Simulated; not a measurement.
```yaml
crystal:
  periodic: [false, false, false]
  atoms:
    - {symbol: Ru, position_ang: [0.608248, 0.903263, 0.215237]}
    - {symbol: Ru, position_ang: [-0.608769, -0.903605, -0.215590]}
    - {symbol: Br, position_ang: [0.848260, -2.475048, -1.229909]}
    - {symbol: Br, position_ang: [-0.379428, 2.689510, -0.991082]}
    - {symbol: Br, position_ang: [0.509657, 1.243628, 2.559548]}
    - {symbol: Br, position_ang: [2.809462, 0.429996, -0.527665]}
    - {symbol: Br, position_ang: [-1.442910, -1.669994, 1.867272]}
    - {symbol: Br, position_ang: [-2.344509, -0.217741, -1.677809]}
basis:
  gaussian: {orbitals: def2-TZVP, initial_orbitals: start.molden}
magnetization: {spin_polarized: true, initial_magnetization: 4}
hamiltonian: {xc: pbe0, dispersion: d4}
scf: {omitted_lower_state_checks: [starts]}
output: {orbitals: {seedname: orbitals}}
```

The file start.molden holds the orbitals of an earlier run on this structure, at another level or in another basis.

```sh
$ dft run in.yaml --threads 4 --pin off --events-out ev --progress --plain --max-ram 6963MiB
```

(1) Does this run fit into the memory that it is given?

## Answers

(1) No. It has 368 basis functions, and the program plans for 8 GiB where 7 GiB are given.

Cost: the PBE0-D4/def2-TZVP single point behind this (8 atoms in its input) lasted 4.9 s of wall time on 4 threads of Arm Neoverse V2. The host was shared, so the time is rough. The program was a development build.
